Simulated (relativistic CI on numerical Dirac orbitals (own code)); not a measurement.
# Inner-shell lines of Ba XXIX

Computed by Dirac-Coulomb-Breit CI, orbitals from a KLI potential per configuration, model QED, valence Slater integrals scaled by 0.85 (own radial code, finite nucleus).

Configurations in the expansion (outside the closed core 1s2 2s2 3s2 3p6 3d10): 2p6, 2p5 4s, 2p5 4d. Levels of other configurations are missing.

The table holds the strongest lines. The upper levels have an inner-shell vacancy. Auger decay, open to those above the ionisation limit, is not computed, and radiative decays to configurations outside the model are missing too. Absolute energies can be off by a few tenths of a per cent, and at this charge the scaling can make term splittings too narrow, so close lines can change order. LS names give the leading component, which can be well under half, for lower levels too. Brackets number the levels in order of energy.

| E (eV) | Upper | Lower | A (s⁻¹) | gA (s⁻¹) |
| --- | --- | --- | --- | --- |
| 5192.1 | 2p5 4s 1P°_1 [3] | 2p6 1S_0 [1] | 7.32e+12 | 2.19e+13 |
| 5362.5 | 2p5 4d 3P°_1 [5] | 2p6 1S_0 [1] | 7.82e+11 | 2.35e+12 |
| 5372.8 | 2p5 4d 1P°_1 [11] | 2p6 1S_0 [1] | 1.52e+14 | 4.55e+14 |
| 5570.7 | 2p5 4s 3P°_1 [13] | 2p6 1S_0 [1] | 2.59e+12 | 7.76e+12 |
| 5745.0 | 2p5 4d 3D°_1 [15] | 2p6 1S_0 [1] | 8.63e+13 | 2.59e+14 |

Run time: the calculation behind this took 0.1 s of wall time on one thread (processor not recorded).
